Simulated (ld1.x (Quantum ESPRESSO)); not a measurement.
## plutonium (Pu): TM pseudisation with LDA (PZ), scalar-relativistic reference atom.

ld1.x (Quantum ESPRESSO) 7.5 input, shortened:

```
&input
   title='Pu', zed=94., rel=1, dft='PZ', iswitch=3,
   config='[Rn] 5f6 6d0 7s2 7p0'
 /
 &inputp
   pseudotype=2, tm=.true., lloc=-1, rcloc=2.20,
   nlcc=.false.
 /
4
6S  1  0   2.00   0.00  1.75  1.75  0.0
6P  2  1   6.00   0.00  1.85  1.85  0.0
6D  3  2   0.00   0.00  4.20  4.20  0.0
5F  4  3   6.00   0.00  1.50  1.50  0.0
 &test
   configts(1)='5f6 6s2 6p6 6d0 7s2 7p0'
 /
```

Occupied shells without a wave of their own: 7s. They enter only through the test configuration that unscreens the potential.

- Cutoffs needed: 110 Ry and 140 Ry (the cutoffs (Ry, on a coarse ladder) from which the occupation-weighted sum of valence levels, in a spherical-Bessel basis at the reference potential, stays within 10 and 1 mRy of its value at 400 Ry)
- Ghost test: no extra level below or beside the all-electron valence levels (s, p, d, f tested) (spherical-Bessel basis up to 400 Ry, 20 bohr box)
- Largest excitation error: +649 meV (all-electron minus pseudo) for 5f5 6s2 6p6 6d0 7s0 7p0, out of 7 test configurations

Timing: the run behind this took 5.5 s of wall time on one thread (processor not recorded).
